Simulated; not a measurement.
Ti I, 22 electrons, occupied as [Ar] 3d2 4d2 (not the ground configuration). All-electron calculation, scalar-relativistic Kohn-Sham, AM05, spin-polarised, spherical densities, finite nucleus; open shells are filled with parallel spins first; Fermi nuclear charge, rms radius 3.5921 fm. Program: a radial shooting solver on a logarithmic mesh with Libxc functionals.

Normalised radial functions P(r) = r R(r), r in bohr:

| r | 2p down | 3p down |
|---|---|---|
| 0.002636 | 0.0025 | 0.0009 |
| 0.003543 | 0.0044 | 0.0016 |
| 0.004726 | 0.0076 | 0.0027 |
| 0.006354 | 0.0132 | 0.0047 |
| 0.008475 | 0.0227 | 0.0081 |
| 0.01139 | 0.0393 | 0.0140 |
| 0.01532 | 0.0675 | 0.0240 |
| 0.02043 | 0.1129 | 0.0401 |
| 0.02747 | 0.1882 | 0.0668 |
| 0.03664 | 0.3023 | 0.1071 |
| 0.04926 | 0.4767 | 0.1682 |
| 0.0657 | 0.7132 | 0.2498 |
| 0.08833 | 1.0221 | 0.3530 |
| 0.1178 | 1.3554 | 0.4552 |
| 0.1584 | 1.6561 | 0.5236 |
| 0.2113 | 1.7999 | 0.4968 |
| 0.284 | 1.6944 | 0.3120 |
| 0.3788 | 1.3337 | -0.0384 |
| 0.5093 | 0.8225 | -0.4997 |
| 0.6848 | 0.3742 | -0.8921 |
| 0.9133 | 0.1194 | -1.0316 |
| 1.228 | 0.0224 | -0.8764 |
| 1.638 | 0.0023 | -0.5584 |
| 2.202 | 0.0001 | -0.2529 |
| 2.937 | 0.0000 | -0.0801 |
| 3.948 | 0.0000 | -0.0151 |
| 5.266 | 0.0000 | -0.0016 |
| 7.08 | 0.0000 | -0.0001 |
| 9.443 | 0.0000 | 0.0000 |
| 12.7 | 0.0000 | 0.0000 |
| 16.93 | 0.0000 | 0.0000 |
| 22.77 | 0.0000 | 0.0000 |

2p down: eigenvalue -449.99 eV, 0 radial nodes, <r> = 0.290 bohr, 90 % of the charge inside 0.477 bohr. 3p down: eigenvalue -44.440 eV, 1 radial node at r = 0.369 bohr, <r> = 1.09 bohr, 90 % of the charge inside 1.67 bohr.

Run time: the run behind this took 0.14 s on one thread (processor not recorded).
